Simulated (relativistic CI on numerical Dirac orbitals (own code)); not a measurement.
These numbers are calculated, not measured: Dirac-Coulomb-Breit CI, orbitals from a KLI potential per configuration, model QED (radiative potential, 1s self-energy scaled to tabulated hydrogen-like ionisation energies up to Z = 110 and extrapolated), unscaled Slater integrals (own radial code, finite nucleus).

CI space (outside the closed core [Ne]): 3s²3p⁶3d⁶, 3s²3p⁵3d⁷, 3s²3p⁴3d⁸, 3s3p⁶3d⁷, 3p⁶3d⁸, 3s²3p⁶3d⁵4s, 3s3p⁵3d⁸, 3s²3p⁶3d⁵4p, 3s²3p⁶3d⁵4d, 3s²3p⁴3d⁷4s, 3s²3p⁵3d⁶4s, 3s²3p⁶3d⁵4f, 3s²3p⁶3d⁴4s², 3s²3p⁴3d⁷4p, 3s²3p⁵3d⁶4p, 3s²3p⁴3d⁷4d, 3s²3p⁶3d⁴4s4p, 3s3p⁵3d⁷4s, 3s²3p⁶3d⁵5s, 3s²3p⁵3d⁵4s², 3s²3p⁶3d⁵5p, 3s3p⁶3d⁶4s, 3s²3p⁶3d⁵5f, 3s3p⁶3d⁶4p, 3p⁶3d⁷4s, 3s3p⁶3d⁵4s², 3s²3p⁶3d⁵6s, 3s²3p⁶3d⁵6p, 3p⁶3d⁶4s². Levels of other configurations are missing.

At this charge energies of transitions that change n are usually good to better than 1 %, and those within a shell (Δn = 0) to a few per cent.

Outline of the computed level scheme of Cn LXXXIX. Lowest level of each configuration: 3s²3p⁶3d⁶ ³F4 at 0.00 eV; 3s²3p⁵3d⁷ ⁵G°6 at 1048.84 eV.

Some strong electric-dipole decays among the lowest 45 levels: 3s²3p⁵3d⁷ ³D°3 → 3s²3p⁶3d⁶ ³F4 (1.3e+13 s⁻¹); 3s²3p⁵3d⁷ ³F°4 → 3s²3p⁶3d⁶ ³F4 (1.1e+13 s⁻¹); 3s²3p⁵3d⁷ ³P°1 → 3s²3p⁶3d⁶ ³P2 (9.0e+12 s⁻¹); 3s²3p⁵3d⁷ ³P°2 → 3s²3p⁶3d⁶ ³P2 (5.8e+12 s⁻¹); 3s²3p⁵3d⁷ ³P°1 → 3s²3p⁶3d⁶ ³P0 (5.8e+12 s⁻¹); 3s²3p⁵3d⁷ ¹P°1 → 3s²3p⁶3d⁶ ³P2 (4.9e+12 s⁻¹); 3s²3p⁵3d⁷ ³D°3 → 3s²3p⁶3d⁶ ³P2 (3.5e+12 s⁻¹); 3s²3p⁵3d⁷ ³G°5 → 3s²3p⁶3d⁶ ³F4 (2.0e+12 s⁻¹).

LS names give the leading component of a level, which can be under half, so a name can repeat, a term be missing and a line seem to break the LS rules.

Timing: the run behind this took 14 s of wall time on one thread (processor not recorded).
